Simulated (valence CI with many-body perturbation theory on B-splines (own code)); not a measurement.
**Sg³⁺: calculated level list**

Method: relativistic CI+MBPT: three valence electrons over a frozen Dirac-Fock core [Rn] 5f14, radial functions for each j: 7 s, 7 p, 8 d, 6 f, 4 g, 1 h, with the one-electron correlation potential Σ1, the two-electron term Σ2, the three-electron term Σ3, Breit, model QED; selected CI, second order for the rest (own B-spline code, finite nucleus).

No measured levels were compared; by estimate terms of the open shell hold to 2 to 4 % of their energy, and close levels can change places; different configurations can be misplaced against each other by 1,000 to 8,000 cm⁻¹. The list stops below the first excitations out of the core.

Levels 46 to 90 of 139, with energies above the lowest level, (6d3/2^3) J=3/2. "Leading %" is the weight of the configuration and term that name the level; weights of strongly mixed levels are sums over their largest components and can fall short. In the jj column 3d3/2^4 stands for four electrons in 3d with j = 3/2. Lifetimes count E1, E2, E3, M1 and M2 decay at the calculated energies, and are blank where another channel may lead or the interval is too uncertain; long ones can be off by a factor of two.

| No. | Configuration | Term | J | E (cm⁻¹) | Leading % | Lifetime | Leading jj |
| --- | --- | --- | --- | --- | --- | --- | --- |
| 46 | 6d7s7p | ⁴D° | 1/2 | 81215 | 38 | 688 ps | 6d3/2 7s 7p1/2 (47 %) |
| 47 | 6d7s7p | ⁴D° | 3/2 | 82022 | 36 | 780 ps | 6d3/2 7s 7p1/2 (67 %) |
| 48 | 6d²7p | ²G° | 9/2 | 83168 | 35 | 1.04 ns | 6d3/2 6d5/2 7p1/2 (84 %) |
| 49 | 6d²7p | ⁴P° | 1/2 | 83280 | 38 | 805 ps | 6d3/2 6d5/2 7p1/2 (97 %) |
| 50 | 6d7s7p | ⁴F° | 5/2 | 84136 | 22 | 1.07 ns | 6d3/2 6d5/2 7p1/2 (47 %) |
| 51 | 6d²7p | ²F° | 7/2 | 84217 | 28 | 995 ps | 6d3/2 6d5/2 7p1/2 (65 %) |
| 52 | 6d²7p | ⁴D° | 3/2 | 86233 | 61 | 774 ps | 6d3/2 6d5/2 7p1/2 (84 %) |
| 53 | 6d7s7p | ⁴P° | 5/2 | 90974 | 26 | 709 ps | 6d5/2 7s 7p1/2 (56 %) |
| 54 | 6d7s7p | ⁴F° | 7/2 | 93160 | 32 | 941 ps | 6d5/2 7s 7p1/2 (53 %) |
| 55 | 6d²7p | ⁴F° | 3/2 | 94154 | 32 | 289 ps | 6d3/2^2 7p3/2 (85 %) |
| 56 | 6d²7p | ⁴F° | 5/2 | 94610 | 17 | 536 ps | 6d3/2^2 7p3/2 (29 %) |
| 57 | 7s²7p | ²P° | 1/2 | 94843 | 58 | 1.28 ns | 7s^2 7p1/2 (58 %) |
| 58 | 6d²7p | ²G° | 7/2 | 95649 | 40 | 433 ps | 6d3/2^2 7p3/2 (53 %) |
| 59 | 6d²7p | ⁴D° | 1/2 | 96212 | 61 | 225 ps | 6d3/2^2 7p3/2 (85 %) |
| 60 | 6d²7p | ²F° | 5/2 | 96248 | 36 | 356 ps | 6d3/2^2 7p3/2 (57 %) |
| 61 | 6d²7p | ⁴S° | 3/2 | 96623 | 30 | 623 ps | 6d5/2^2 7p1/2 (46 %) |
| 62 | 6d²7p | ²H° | 9/2 | 97163 | 37 | 865 ps | 6d5/2^2 7p1/2 (76 %) |
| 63 | 6d²7p | ²F° | 7/2 | 97996 | 29 | 446 ps | 6d3/2^2 7p3/2 (26 %) |
| 64 | 6d7s7p | ⁴D° | 5/2 | 104741 | 27 | 818 ps | 6d3/2 7s 7p3/2 (60 %) |
| 65 | 6d²7p | ⁴D° | 3/2 | 105561 | 21 | 632 ps | 6d3/2 6d5/2 7p3/2 (36 %) |
| 66 | 6d7s7p | ²D° | 3/2 | 106458 | 27 | 490 ps | 6d3/2 7s 7p3/2 (37 %) |
| 67 | 6d²7p | ⁴F° | 7/2 | 106661 | 29 | 418 ps | 6d3/2 6d5/2 7p3/2 (74 %) |
| 68 | 6d²7p | ⁴G° | 9/2 | 106832 | 45 | 378 ps | 6d3/2 6d5/2 7p3/2 (90 %) |
| 69 | 6d²7p | ²F° | 5/2 | 107257 | 25 | 329 ps | 6d3/2 6d5/2 7p3/2 (61 %) |
| 70 | 6d²7p | ⁴D° | 3/2 | 107757 | 38 | 312 ps | 6d3/2^2 7p3/2 (48 %) |
| 71 | 6d7s7p | ²F° | 5/2 | 107907 | 26 | 614 ps | 6d5/2^2 7p1/2 (33 %) |
| 72 | 6d²7p | ⁴D° | 1/2 | 109277 | 28 | 309 ps | 6d3/2 6d5/2 7p3/2 (71 %) |
| 73 | 6d²7p | ²G° | 7/2 | 109506 | 32 | 332 ps | 6d3/2 6d5/2 7p3/2 (54 %) |
| 74 | 6d7s7p | ⁴P° | 3/2 | 110286 | 24 | 291 ps | 6d3/2 7s 7p3/2 (43 %) |
| 75 | 6d7s7p | ⁴P° | 1/2 | 110286 | 85 | 574 ps | 6d3/2 7s 7p3/2 (95 %) |
| 76 | 6d²7p | ⁴D° | 7/2 | 112584 | 28 | 336 ps | 6d3/2 6d5/2 7p3/2 (46 %) |
| 77 | 6d²7p | ⁴G° | 11/2 | 112994 | 75 | 441 ps | 6d3/2 6d5/2 7p3/2 (68 %) |
| 78 | 6d²7p | ⁴D° | 5/2 | 113752 | 22 | 311 ps | 6d3/2 6d5/2 7p3/2 (53 %) |
| 79 | 6d²7p | ⁴P° | 3/2 | 114983 | 19 | 413 ps | 6d3/2 6d5/2 7p3/2 (61 %) |
| 80 | 6d²7p | ²D° | 5/2 | 115568 | 43 | 300 ps | 6d3/2 6d5/2 7p3/2 (70 %) |
| 81 | 6d²7p | ²F° | 7/2 | 116183 | 48 | 291 ps | 6d3/2 6d5/2 7p3/2 (82 %) |
| 82 | 6d²7p | ⁴P° | 1/2 | 116200 | 38 | 308 ps | 6d3/2 6d5/2 7p3/2 (76 %) |
| 83 | 6d²7p | ²G° | 9/2 | 116211 | 69 | 268 ps | 6d3/2 6d5/2 7p3/2 (86 %) |
| 84 | 6d²7p | ²D° | 3/2 | 116322 | 33 | 254 ps | 6d3/2 6d5/2 7p3/2 (67 %) |
| 85 | 6d²7p | ⁴P° | 5/2 | 117259 | 35 | 297 ps | 6d3/2 6d5/2 7p3/2 (79 %) |
| 86 | 6d7s7p | ⁴F° | 9/2 | 120289 | 98 | 1.16 ns | 6d5/2 7s 7p3/2 (98 %) |
| 87 | 6d²7p | ²P° | 1/2 | 121761 | 53 | 505 ps | 6d5/2^2 7p1/2 (50 %) |
| 88 | 6d²7p | ⁴P° | 5/2 | 122712 | 30 | 699 ps | 6d5/2 7s 7p3/2 (49 %) |
| 89 | 6d7s7p | ²P° | 3/2 | 122989 | 20 | 411 ps | 6d5/2^2 7p3/2 (38 %) |
| 90 | 6d7s7p | ²F° | 7/2 | 123331 | 31 | 396 ps | 6d5/2 7s 7p3/2 (57 %) |

Where two levels of one J and parity lie close, their mixing, g and order are uncertain.

The run behind this took 2.6 min (wall time) on one thread of Arm Neoverse V1. The host was shared, so the time is rough.
